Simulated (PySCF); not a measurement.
**Levels of No(65+) from EOM-EA-GCCSD**

Reference: closed-shell No(66+), [Kr]; one electron is added. Calculated with PySCF 2.14, two-component X2C-1e with screened spin-orbit coupling, an uncontracted even-tempered set (17 s from 5.5 bohr⁻², ratio 2.6; 16 p from 7.1 bohr⁻², ratio 2.6; 11 d from 7.1 bohr⁻², ratio 2.6; 5 f from 7.3 bohr⁻², ratio 2.8); frozen [Ar] 3d10; the 110 highest virtual spinors dropped; of the others 74 kept and the rest restored at second order. No Breit or QED terms. Binding energies in eV.

```json
{"level": "4d3/2", "Koopmans": "4500.4", "second order": "4502.4", "EOM-CCSD": "4502.3"}
{"level": "4d5/2", "Koopmans": "4395.8", "second order": "4397.5", "EOM-CCSD": "4397.4"}
```

For comparison, the ionisation energy of No(65+) is 4500 ± 30 eV (theoretical estimate listed by NIST; NIST Atomic Spectra Database, ionization energies).

Run time: the PySCF run behind this took 11 s of wall time on one thread of Arm Neoverse V1. The host was shared with other jobs, which can slow a run. Work shared with other runs, such as the integrals, isn't counted.
